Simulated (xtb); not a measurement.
CS (SMILES [C-]#[S+]), singlet, geometry from GFN2-xTB; GFN2-xTB run with xtb 6.7.1.

This input is right and runs as meant.

Here is a job for xtb.
```
$ xtb mol.xyz --gfn 2 --chrg 0 --uhf 0 --json

# file mol.xyz
2

C     -0.00000000    -0.00000000    -1.10635751
S      0.00000000     0.00000000     0.41488407
```

It converges to -5.26800 Eh.

Edit:
```diff
-C     -0.00000000    -0.00000000    -1.10635751
-S      0.00000000     0.00000000     0.41488407
+C    -0.00000000   -0.00000000   -2.09071269
+S     0.00000000    0.00000000    0.78401727
```

Q: Predict the outcome of the edited job.

A: Coordinates in bohr were typed where the program reads ångström. The run ends without an error, but with the wrong result: -4.99170 Eh against -5.26800 Eh for the correct input (173.4 kcal/mol). Signs: gap 0.20 eV in place of 3.40 eV; gradient norm 0.078 Eh/bohr in place of 0.000 Eh/bohr.

Edit:
```diff
-$ xtb mol.xyz --gfn 2 --chrg 0 --uhf 0 --json
+$ xtb mol.xyz --gfn 2 --json
+# file .CHRG
+1
+
```

Q: What does the program do after this edit?

A: A .CHRG file left from another job sets the charge, as no --chrg was typed. The run ends without an error, but with the wrong result: -4.68073 Eh against -5.26800 Eh for the correct input (368.5 kcal/mol). Signs: gap 3.44 eV in place of 3.40 eV; gradient norm 0.066 Eh/bohr in place of 0.000 Eh/bohr.

Edit:
```diff
 # file mol.xyz
-2
+3
```

Q: Predict the outcome of the edited job.

A: The first line of the XYZ file counts one atom too many. The program stops before any SCF cycle: `-1- Error: Atom number missmatch in xyz file`.

Edit:
```diff
-S      0.00000000     0.00000000     0.41488407
+Ss     0.00000000    0.00000000    0.41488407
```

Q: Predict the outcome of the edited job.

A: The element symbol of atom 2 was typed as Ss. The program stops before any SCF cycle: `-1- Error: Cannot map symbol to atomic number`.
